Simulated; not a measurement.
```yaml
crystal:
  periodic: [false, false, false]
  atoms:
    - {symbol: O, position_ang: [0.358073, 0.653772, 0.664017]}
    - {symbol: C, position_ang: [0.506102, -0.943391, 0.469753]}
    - {symbol: O, position_ang: [0.865419, -1.173442, -0.980433]}
    - {symbol: Zn, position_ang: [-0.468286, 0.252800, -1.437767]}
    - {symbol: Br, position_ang: [-2.063584, 1.825344, -2.630963]}
    - {symbol: H, position_ang: [-0.176673, 0.808242, 1.669387]}
    - {symbol: H, position_ang: [1.439986, -0.752244, 1.086252]}
    - {symbol: H, position_ang: [0.001457, -1.360294, 1.351731]}
basis:
  gaussian: {orbitals: def2-TZVPD, fitting: {mean_field: cc-pVTZ-jkfit}, final_grid: {core_spheres: 20, valence_spheres: 16, degree: 47}}
hamiltonian: {xc: {name: r2SCAN0}}
accuracy: high
output: {forces: true}
```

```sh
$ dft run in.yaml --threads 4 --pin off --events-out ev --progress --plain --max-ram 10444MiB
```

(1) How does the program answer? (An estimate is asked.)

## Answers

(1) The program gave: The program refused the input.
```
Functional definition: r2SCAN0
Error: <dir> the basis set cc-pVTZ-JKFIT has no functions for Zn
```
